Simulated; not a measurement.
Reaction (substitution at a C–In bond): `C[CH2][In]([F])[SH]` + `[NH2][SbH2]` → `CC[NH][SbH2]` + `[F][InH][SH]`

Computed with an electronic-structure code on PBE0-D4/def2-TZVP structures; ΔE is electronic, products minus reactants. CBS: MP2 limit from def2 TZ/QZ plus the TZ coupled-cluster correction, frozen cores. DFT in def2-TZVPP. B3LYP here is the variant with VWN-RPA as its local correlation; programs differ in this. Elements past krypton have def2 core potentials. For In, Sb outer-core shells are correlated without core-valence functions, which leaves a few kJ/mol of doubt a bond. One conformer a species, not always the lowest.

Question: Is it downhill or uphill in electronic energy at CCSD(T)/CBS, and by how much? (Estimate.)

Answer: Computed: Uphill: ΔE = +0.49 eV.

Question: What do these levels give: r2SCAN-D4, PBE, PBE0, B3LYP, CCSD(T)/def2-TZVPP, HF/CBS(def2)? (Best estimate.)

Answer: Computed: r2SCAN-D4 0.44, PBE 0.47, PBE0 0.44, B3LYP 0.47, CCSD(T)/def2-TZVPP 0.46, HF/CBS(def2) 0.35 eV.

Largest T1 diagnostic among the species: 0.016.

In def2-TZVPP, CCSD(T) changes the Hartree–Fock value by +0.10 eV (the triples alone add +0.01 eV) and MP2 changes it by +0.16 eV. The D4 term adds −0.04 eV with B3LYP and −0.02 eV with PBE0; it sums over pairs of atoms, weighted by their polarisabilities, and B3LYP, whose exchange is more repulsive, gets the larger term.

Wall-clock times of runs on species here (5 to 12 atoms): PBE0-D4/def2-TZVPP single point (4 runs), 1.1 to 7 s each on 2 to 4 threads; CCSD(T)/def2-TZVPP single point (4 runs), 10 s to 9.9 min each on 2 to 4 threads, plus one NVIDIA H100 GPU for one of the runs. They ran on various AMD EPYC, Arm Neoverse and Intel Xeon processors (where recorded). Some hosts and some GPUs were shared, so the times are rough. The program was a development build.
